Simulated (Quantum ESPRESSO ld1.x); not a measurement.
The numbers below are computed, except where a source is named.
Species: Np51+. Configuration: [Kr] 4d6 (the NIST ground configuration). Level of theory: Dirac Kohn-Sham, LDA (Slater exchange, Perdew-Zunger correlation), spin-unpolarised, spherical densities, point nucleus; open shells are shared between the two j in proportion to 2j + 1 (ld1.x of Quantum ESPRESSO 7.5).

Radial electron density D(r) = 4 pi r^2 rho(r):

```
   r/bohr * D(r) (the largest magnitude, 180, reaches the edge; | marks zero)
 0.001694 |             *
 0.001925 |                *
 0.002188 |                  *
 0.002487 |                     *
 0.002827 |                        *
 0.003213 |                           *
 0.003652 |                              *
  0.00415 |                                 *
 0.004717 |                                    *
 0.005361 |                                      *
 0.006093 |                                         *
 0.006925 |                                          *
 0.007871 |                                           *
 0.008946 |                                           *
  0.01017 |                                           *
  0.01146 |                                          *
  0.01303 |                                        *
  0.01481 |                                       *
  0.01683 |                                      *
  0.01913 |                                      *
  0.02174 |                                       *
  0.02471 |                                          *
  0.02808 |                                              *
  0.03192 |                                                  *
  0.03628 |                                                     *
  0.04123 |                                                      *
  0.04686 |                                                     *
  0.05326 |                                                  *
  0.06053 |                                              *
   0.0688 |                                           *
  0.07819 |                                           *
  0.08816 |                                             *
   0.1002 |                                                *
   0.1139 |                                                  *
   0.1294 |                                               *
   0.1471 |                                        *
   0.1672 |                               *
     0.19 |                       *
    0.216 |                    *
   0.2455 |                    *
    0.279 |                    *
   0.3171 |                   *
   0.3604 |              *
   0.4096 |        *
   0.4655 |    *
   0.5291 | *
   0.6013 *
    0.678 *
   0.7706 *
   0.8758 *
   0.9954 *
```

D(r) has 4 maxima, at r = 0.00866, 0.0412, 0.113, 0.275 bohr, and minima at 0.0178, 0.0739, 0.228 bohr, inside which lie 2.08, 10.95, 29.44 electrons.

Timing: the run behind this took 1.1 s (wall time) on one thread (processor not recorded).
